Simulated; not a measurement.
Reactions of CH$_{8}$AlGaOSi, SMILES `[CH3][AlH][O][SiH2][GaH2]`.

Gas-phase electronic energies from the program, PBE0-D4/def2-TZVP geometries. CCSD(T)/CBS is the MP2 limit (def2-TZVPP, def2-QZVPP) plus CCSD(T) − MP2 in def2-TZVPP, frozen cores. This one scheme is used for every species. For Ga outer-core shells are correlated without core-valence functions, which leaves a few kJ/mol of doubt a bond. Scalar relativity is left out up to krypton. One conformer a species, not always the lowest. Close contacts that the SMILES don't draw, and that count in the energies: Ga···S 2.53 Å in `S[PH][GaH2]`.

```json
{"reaction": "`[CH3][AlH][O][SiH2][GaH2]` + `PS` → `S[PH][GaH2]` + `[CH3][AlH][O][SiH3]`", "MP2/CBS(def2) (kJ/mol)": "-71"}
{"reaction": "`[CH3][AlH][O][SiH2][GaH2]` + H–F → `[F][GaH2]` + `[CH3][AlH][O][SiH3]`", "MP2/CBS(def2) (kJ/mol)": "-96"}
{"reaction": "`[CH3][AlH][O][SiH2][GaH2]` + `[SiH3]O[SiH3]` → `[CH3][AlH][O][SiH2][SiH3]` + `[SiH3][O][GaH2]`", "MP2/CBS(def2) (kJ/mol)": "27"}
{"reaction": "`[CH3][AlH][O][SiH2][GaH2]` + CH₃NH₂ → `[CH3][AlH][O][SiH2]C` + `[NH2][GaH2]`", "MP2/CBS(def2) (kJ/mol)": "-156"}
{"reaction": "`[CH3][AlH][O][SiH2][GaH2]` + `N=CO` → `O/C=[N]/[GaH2]` + `[CH3][AlH][O][SiH3]`", "MP2/CBS(def2) (kJ/mol)": "-45"}
```

Question: Give the CCSD(T)/CBS values in the same order. (Best estimate.)

Answer: the program gave: -62, -90, 26, -144, -35 kJ/mol.

Largest T1 diagnostic: 0.016, for `O/C=[N]/[GaH2]`.

Wall-clock times of runs on species here: CCSD(T)/def2-QZVPP single point (5 runs), 0.75 s to 9.2 min each. They ran on 2 to 4 threads of various AMD EPYC and Arm Neoverse processors (where recorded), plus one NVIDIA H100 GPU for one of the runs. Some shared hosts and GPUs; development build.
